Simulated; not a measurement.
## Nudged elastic band run: C$_{2}$H$_{7}$BrClGa

input.yaml

```yaml
crystal:
  periodic: [false, false, false]
  atoms:
    - { symbol: Ga, position_ang: [0.010817, 0.091734, -0.163016] }
    - { symbol: Cl, position_ang: [0.007474, -0.281758, 2.09855] }
    - { symbol: C, position_ang: [1.829745, -0.059218, -0.89718] }
    - { symbol: H, position_ang: [2.104644, -1.131625, -0.97031] }
    - { symbol: H, position_ang: [1.89095, 0.391184, -1.907313] }
    - { symbol: H, position_ang: [2.554191, 0.441694, -0.227507] }
    - { symbol: C, position_ang: [-1.816886, 0.016364, -0.887058] }
    - { symbol: H, position_ang: [-2.158505, -1.039049, -0.901303] }
    - { symbol: H, position_ang: [-2.50495, 0.596134, -0.243041] }
    - { symbol: H, position_ang: [-1.856294, 0.415904, -1.919386] }
    - { symbol: Br, position_ang: [0.076509, 2.865082, 0.798645] }
    - { symbol: H, position_ang: [0.053507, 1.734652, 1.784218] }
basis:
  gaussian: { orbitals: def2-SVP }
hamiltonian:
  xc: pbe
neb:
  order_check: false
  images: 9
  f_tol: 0.03
  max_iterations: 60
  final_atoms:
    - { symbol: Ga, position_ang: [0.02007694, 0.57289655, -0.41352383] }
    - { symbol: Cl, position_ang: [0.01389624, -0.0470336, 2.29621379] }
    - { symbol: C, position_ang: [1.82527887, -0.03570504, -0.90873551] }
    - { symbol: H, position_ang: [1.86008967, -1.13753893, -1.01881386] }
    - { symbol: H, position_ang: [2.10658062, 0.42534695, -1.87788704] }
    - { symbol: H, position_ang: [2.56182242, 0.28179821, -0.14668437] }
    - { symbol: C, position_ang: [-1.81264907, 0.03769696, -0.89322623] }
    - { symbol: H, position_ang: [-1.91692949, -1.06532551, -0.89168346] }
    - { symbol: H, position_ang: [-2.54189586, 0.47806339, -0.18753907] }
    - { symbol: H, position_ang: [-2.04292786, 0.41088322, -1.91253814] }
    - { symbol: Br, position_ang: [0.07512222, 2.84017571, 0.48134234] }
    - { symbol: H, position_ang: [0.0427373, 1.2798401, 2.03837437] }
  initial_path:
    images:
      - { positions_ang: [[0.010817, 0.091734, -0.163016], [0.007474, -0.281758, 2.09855], [1.829745, -0.059218, -0.89718], [2.104644, -1.131625, -0.97031], [1.89095, 0.391184, -1.907313], [2.554191, 0.441694, -0.227507], [-1.816886, 0.016364, -0.887058], [-2.158505, -1.039049, -0.901303], [-2.50495, 0.596134, -0.243041], [-1.856294, 0.415904, -1.919386], [0.076509, 2.865082, 0.798645], [0.053507, 1.734652, 1.784218]] }
      - { positions_ang: [[0.00868737, 0.07385654, -0.12986327], [0.00659987, -0.2207236, 2.19737206], [1.80654518, -0.04867723, -0.91557504], [2.09224908, -1.11614383, -1.00649024], [1.82803467, 0.41166382, -1.9199505], [2.5401857, 0.46055902, -0.26252986], [-1.7966391, 0.01211161, -0.90670294], [-2.18198827, -1.01788696, -0.87062014], [-2.46775971, 0.65241553, -0.33170618], [-1.7880679, 0.34011054, -1.95074619], [0.08605359, 2.80958166, 0.80677736], [0.05730153, 1.6842309, 1.85533394]] }
      - { positions_ang: [[0.00655775, 0.05597908, -0.09671054], [0.00572573, -0.1596892, 2.29619412], [1.78334537, -0.03813645, -0.93397008], [2.07985417, -1.10066266, -1.04267048], [1.76511934, 0.43214363, -1.93258799], [2.52618039, 0.47942405, -0.29755272], [-1.77639221, 0.00785921, -0.92634789], [-2.20547155, -0.99672492, -0.83993729], [-2.43056943, 0.70869707, -0.42037136], [-1.7198418, 0.26431708, -1.98210638], [0.09559817, 2.75408131, 0.81490971], [0.06109606, 1.6338098, 1.92644989]] }
      - { positions_ang: [[0.00442812, 0.03810162, -0.06355781], [0.0048516, -0.0986548, 2.39501619], [1.76014555, -0.02759568, -0.95236512], [2.06745925, -1.08518149, -1.07885072], [1.70220401, 0.45262345, -1.94522549], [2.51217509, 0.49828907, -0.33257559], [-1.75614531, 0.00360682, -0.94599283], [-2.22895482, -0.97556288, -0.80925443], [-2.39337914, 0.7649786, -0.50903653], [-1.6516157, 0.18852361, -2.01346657], [0.10514276, 2.69858097, 0.82304207], [0.06489059, 1.58338871, 1.99756583]] }
      - { positions_ang: [[0.00229849, 0.02022416, -0.03040507], [0.00397746, -0.0376204, 2.49383825], [1.73694573, -0.0170549, -0.97076016], [2.05506434, -1.06970032, -1.11503096], [1.63928869, 0.47310326, -1.95786299], [2.49816979, 0.5171541, -0.36759845], [-1.73589841, -0.00064558, -0.96563777], [-2.25243809, -0.95440083, -0.77857157], [-2.35618885, 0.82126014, -0.59770171], [-1.5833896, 0.11273015, -2.04482676], [0.11468735, 2.64308062, 0.83117442], [0.06868512, 1.53296761, 2.06868177]] }
      - { positions_ang: [[0.00016887, 0.0023467, 0.00274766], [0.00310333, 0.023414, 2.59266031], [1.71374592, -0.00651413, -0.9891552], [2.04266942, -1.05421915, -1.1512112], [1.57637336, 0.49358308, -1.97050048], [2.48416448, 0.53601912, -0.40262131], [-1.71565152, -0.00489797, -0.98528272], [-2.27592137, -0.93323879, -0.74788872], [-2.31899857, 0.87754167, -0.68636689], [-1.5151635, 0.03693669, -2.07618695], [0.12423193, 2.58758028, 0.83930678], [0.07247965, 1.48254651, 2.13979772]] }
      - { positions_ang: [[0.00415048, 0.11645667, -0.08050664], [0.00526191, 0.00932448, 2.53337101], [1.73605251, -0.01235231, -0.97307126], [2.00615347, -1.07088311, -1.12473173], [1.68241481, 0.47993585, -1.9519778], [2.49969607, 0.48517494, -0.35143392], [-1.73505103, 0.00362102, -0.96687142], [-2.20412299, -0.95965614, -0.77664767], [-2.36357803, 0.79764602, -0.58660133], [-1.62071637, 0.111726, -2.04345718], [0.11440999, 2.63809936, 0.76771389], [0.06653118, 1.44200523, 2.11951305]] }
      - { positions_ang: [[0.0081321, 0.23056664, -0.16376094], [0.00742049, -0.00476504, 2.4740817], [1.7583591, -0.01819049, -0.95698732], [1.96963752, -1.08754707, -1.09825227], [1.78845626, 0.46628863, -1.93345511], [2.51522766, 0.43433076, -0.30024653], [-1.75445054, 0.01214, -0.94846012], [-2.13232462, -0.98607348, -0.80540662], [-2.40815748, 0.71775036, -0.48683576], [-1.72626924, 0.1865153, -2.01072742], [0.10458805, 2.68861845, 0.69612101], [0.06058271, 1.40146395, 2.09922838]] }
      - { positions_ang: [[0.01211371, 0.34467661, -0.24701524], [0.00957907, -0.01885456, 2.4147924], [1.78066569, -0.02402867, -0.94090338], [1.93312157, -1.10421102, -1.0717728], [1.89449772, 0.4526414, -1.91493242], [2.53075924, 0.38348657, -0.24905915], [-1.77385005, 0.02065899, -0.93004882], [-2.06052624, -1.01249082, -0.83416556], [-2.45273694, 0.6378547, -0.3870702], [-1.83182211, 0.26130461, -1.97799766], [0.0947661, 2.73913754, 0.62452812], [0.05463424, 1.36092267, 2.07894371]] }
      - { positions_ang: [[0.01609533, 0.45878658, -0.33026953], [0.01173765, -0.03294408, 2.35550309], [1.80297228, -0.02986686, -0.92481945], [1.89660562, -1.12087498, -1.04529333], [2.00053917, 0.43899418, -1.89640973], [2.54629083, 0.33264239, -0.19787176], [-1.79324956, 0.02917797, -0.91163753], [-1.98872787, -1.03890817, -0.86292451], [-2.4973164, 0.55795904, -0.28730463], [-1.93737499, 0.33609391, -1.9452679], [0.08494416, 2.78965662, 0.55293523], [0.04868577, 1.32038139, 2.05865904]] }
      - { positions_ang: [[0.02007694, 0.57289655, -0.41352383], [0.01389624, -0.0470336, 2.29621379], [1.82527887, -0.03570504, -0.90873551], [1.86008967, -1.13753893, -1.01881386], [2.10658062, 0.42534695, -1.87788704], [2.56182242, 0.28179821, -0.14668437], [-1.81264907, 0.03769696, -0.89322623], [-1.91692949, -1.06532551, -0.89168346], [-2.54189586, 0.47806339, -0.18753907], [-2.04292786, 0.41088322, -1.91253814], [0.07512222, 2.84017571, 0.48134234], [0.0427373, 1.2798401, 2.03837437]] }
```

Launched with:

```bash
$ dft run input.yaml --threads 4 --pin off --max-ram 5120MiB --backend cpu --events-out ev --progress --plain --runs-dir out
```

Output, in part (warnings, iteration lines, the closing report on the highest movable image, with atoms numbered from 0):

```
NEB end point (image 0): max|allowed force component| = 3.380e-3 eV/Å (the criterion of neb.relax_end_points is 1.000e-2)
NEB end point (image 10): max|allowed force component| = 1.412e-2 eV/Å (the criterion of neb.relax_end_points is 1.000e-2)
NEB iter   1: max|band force component| = 1.563e0 eV/Å  barrier→ = 0.5228 eV  barrier← = 0.6007 eV  Δτ_max = 0.2000 Å  (309 SCF iters)
NEB iter   2: max|band force component| = 3.791e-1 eV/Å  barrier→ = 0.1652 eV  barrier← = 0.2431 eV  CI = image 5  Δτ_max = 0.2000 Å  (252 SCF iters)
NEB iter   3: max|band force component| = 2.128e-1 eV/Å  barrier→ = 0.0621 eV  barrier← = 0.1400 eV  CI = image 5  Δτ_max = 0.1571 Å  (245 SCF iters)
NEB iter   4: max|band force component| = 3.183e-1 eV/Å  barrier→ = 0.0196 eV  barrier← = 0.0976 eV  CI = image 4  Δτ_max = 0.0787 Å  (244 SCF iters)
NEB iter   5: max|band force component| = 2.072e-1 eV/Å  barrier→ = 0.0164 eV  barrier← = 0.0943 eV  CI = image 4  Δτ_max = 0.0789 Å  (255 SCF iters)
NEB iter   6: max|band force component| = 1.169e-1 eV/Å  barrier→ = 0.0151 eV  barrier← = 0.0931 eV  CI = image 4  Δτ_max = 0.0792 Å  (253 SCF iters)
NEB iter   7: max|band force component| = 1.262e-1 eV/Å  barrier→ = 0.0145 eV  barrier← = 0.0924 eV  CI = image 4  Δτ_max = 0.0395 Å  (254 SCF iters)
NEB iter   8: max|band force component| = 7.891e-2 eV/Å  barrier→ = 0.0141 eV  barrier← = 0.0921 eV  CI = image 4  Δτ_max = 0.0396 Å  (255 SCF iters)
NEB iter   9: max|band force component| = 1.316e-1 eV/Å  barrier→ = 0.0138 eV  barrier← = 0.0917 eV  CI = image 4  Δτ_max = 0.0199 Å  (253 SCF iters)
NEB iter  10: max|band force component| = 6.589e-2 eV/Å  barrier→ = 0.0137 eV  barrier← = 0.0917 eV  CI = image 4  Δτ_max = 0.0395 Å  (259 SCF iters)
NEB iter  11: max|band force component| = 5.012e-2 eV/Å  barrier→ = 0.0138 eV  barrier← = 0.0917 eV  CI = image 4  Δτ_max = 0.0395 Å  (255 SCF iters)
NEB iter  12: max|band force component| = 3.656e-2 eV/Å  barrier→ = 0.0138 eV  barrier← = 0.0917 eV  CI = image 4  Δτ_max = 0.0395 Å  (257 SCF iters)
NEB iter  13: max|band force component| = 1.326e-2 eV/Å  barrier→ = 0.0138 eV  barrier← = 0.0917 eV  CI = image 4  Δτ_max = 0.0000 Å  (507 SCF iters)
Total energy: -137089.84808321 eV, -5037.9589942214 hartree
Atom 0 at     0.014496     0.262472    -0.221911 Å, force    -0.000463     0.000289    -0.002419 eV/Å
Atom 1 at     0.007185    -0.113907     2.140675 Å, force     0.000109     0.002631     0.000788 eV/Å
Atom 2 at     1.839635    -0.048165    -0.885066 Å, force     0.001594     0.001139     0.000110 eV/Å
Atom 3 at     2.032420    -1.138337    -0.950022 Å, force     0.000145    -0.000272    -0.000555 eV/Å
Atom 4 at     1.964588     0.393601    -1.893694 Å, force    -0.000546    -0.000662     0.000676 eV/Å
Atom 5 at     2.579354     0.403912    -0.197897 Å, force    -0.001600    -0.000288     0.000588 eV/Å
Atom 6 at    -1.821745     0.023366    -0.884144 Å, force    -0.003247     0.001660     0.001414 eV/Å
Atom 7 at    -2.060120    -1.058275    -0.939788 Å, force     0.000562    -0.000330    -0.001416 eV/Å
Atom 8 at    -2.542238     0.511703    -0.201310 Å, force     0.002728    -0.000332     0.000385 eV/Å
Atom 9 at    -1.927921     0.461426    -1.896527 Å, force     0.000860    -0.000852     0.000557 eV/Å
Atom 10 at     0.065084     2.790382     0.719126 Å, force    -0.000081     0.000935    -0.001471 eV/Å
Atom 11 at     0.040464     1.552921     1.775859 Å, force    -0.000060    -0.003915     0.001344 eV/Å
Dipole moment:    -0.002892    -0.142791    -0.375899 e Å
```

It converged. A vibrational analysis at the climbing image gives one clearly imaginary mode, 116i cm⁻¹: a first-order saddle point. The orbitals stay closed-shell, which can raise the energy where a bond breaks towards radicals; this wasn't checked here.

Final band (atoms are numbered from 1 in the order of the input):

```csv
image,path coordinate (Å),energy (kJ/mol),Br11–H12 (Å),Cl2–H12 (Å)
0,0.00,0.0,1.50,2.04
1,0.12,0.0,1.50,2.03
2,0.23,0.3,1.53,1.93
3,0.35,0.9,1.57,1.82
4,0.46,1.3,1.63,1.71
5,0.60,0.3,1.73,1.58
6,0.74,-2.5,1.85,1.47
7,0.87,-5.2,1.98,1.41
8,1.01,-6.9,2.10,1.37
9,1.15,-7.5,2.18,1.36
10,1.29,-7.5,2.20,1.35
```

The run took 3.7 min on 4 threads of Arm Neoverse V2, with other jobs on the host, peak memory 0.22 GiB.
